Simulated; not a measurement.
`FB1CC1F` + H₂O → `OC1CB1F` + H–F at 298.15 K and 1 bar (formal hydrolysis of a C–F bond).

Calculated with an electronic-structure code (gas phase, PBE0-D4/def2-TZVP geometries, no zero-point term in ΔE). CBS: MP2 limit from def2 TZ/QZ plus the TZ coupled-cluster correction, frozen cores. This one scheme is used for every species. Each species was taken in one conformer, which may not be the lowest.

```
  species  CCSD(T)/CBS energy (Eh)  H − E (kJ/mol)  S (J/(mol·K))
`FB1CC1F`               -302.27015           149.4          301.6
      H₂O                -76.37941            66.4          188.7
`OC1CB1F`               -278.25632           182.8          310.3
      H–F               -100.39570            33.5          173.6
```

H − E and S are ideal-gas, rigid-rotor, harmonic terms from PBE0-D4/def2-TZVP, for one conformer and one mirror image of each species. 1 Eh = 2625.50 kJ/mol, R = 8.31446 J/(mol·K).

**Question.** By hand: ΔE, ΔH, ΔS and ΔG.

**Answer.** ΔE = (-278.25632) + (-100.39570) − (-302.27015) − (-76.37941) = -0.00246 Eh = -6.5 kJ/mol. Δ(H − E) = 182.8 + 33.5 − 149.4 − 66.4 = 0.5, so ΔH = -6.0 kJ/mol. ΔS = 310.3 + 173.6 − 301.6 − 188.7 = -6.4 J/(mol·K). ΔG = -6.0 − 298.15 × (-6.4)/1000 = -4.1 kJ/mol.

**Question.** By hand: the equilibrium constant, and the temperature at which ΔG would vanish if ΔH and ΔS stayed fixed.

**Answer.** log₁₀ K = −ΔG/(RT ln 10) = 0.7. ΔG = 0 at ΔH/ΔS = 938 K, though so small a ΔH makes that figure unsure.

The number of gas molecules stays the same, so ΔS is small and ΔH decides. The sign of ΔG lies within the doubt. A doubt of 5 kJ/mol in ΔE shifts log₁₀ K by 0.9 here. Other conformers and mirror images would add mixing entropy, several J/(mol·K) or more a flexible species. These are equilibria of isolated gas molecules and say nothing of rates. Largest T1 diagnostic: 0.013 (customary marks: 0.02 for closed shells, 0.045 for open ones).

Wall-clock times of runs on species here (2 to 9 atoms): PBE0-D4/def2-TZVP relaxation (4 runs), 0.76 to 40 s each; PBE0-D4/def2-TZVP vibrational analysis (4 runs), 0.8 s to 2.4 min each. They ran on 2 threads of Arm Neoverse V1 or Arm Neoverse V2 (where recorded). Some hosts were shared, so the times are rough. The program was a development build.
